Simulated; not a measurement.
Consider the ligand exchange at a Zn–C bond: `BC#[C][Zn][CH2][SeH]` + H–F → `[F][Zn][CH2][SeH]` + `BC#C`.

Isolated molecules relaxed with PBE0-D4/def2-TZVP; ΔE leaves out vibrations. CCSD(T)/CBS is the MP2 limit (def2-TZVPP, def2-QZVPP) plus CCSD(T) − MP2 in def2-TZVPP, frozen cores. This one scheme is used for every species. Functionals use def2-TZVPP. For Se outer-core shells are correlated without core-valence functions, which leaves a few kJ/mol of doubt a bond. Scalar relativity is left out up to krypton. Each species was taken in one conformer, which may not be the lowest.

| level | ΔE (eV) |
| --- | --- |
| PBE0 | -0.29 |
| CCSD/def2-SVP | -0.34 |
| SCS-MP2/def2-TZVPP | -0.27 |
| CCSD(T)/def2-TZVPP | -0.22 |

(1) What does CCSD(T)/CBS give? (An estimate is asked.)

Largest T1 diagnostic among the species: 0.014.

Answers

(1) The calculation gave: -0.32 eV. The listed levels differ from it by 0.03, -0.02, 0.05, 0.10 eV.

The D4 term adds +0.06 eV with B3LYP and +0.03 eV with PBE0; it sums over pairs of atoms, weighted by their polarisabilities, and B3LYP, whose exchange is more repulsive, gets the larger term. From BLYP to BHLYP (50 % exact exchange), in def2-TZVPP and without D4, ΔE moves by +0.05 eV.

B3LYP here is the variant with VWN-RPA as its local correlation; programs differ in this.

CCSD(T)/CBS has its own doubt, a few kJ/mol and more with outer-core shells, so smaller differences from it don't rank the levels.

Wall times of runs on species here (2 to 6 atoms): CCSD(T)/def2-SVP single point (2 runs), 0.15 to 0.85 s each; MP2/def2-QZVPP single point, 19 min. They ran on 2 threads (processor not recorded). The program was a development build.
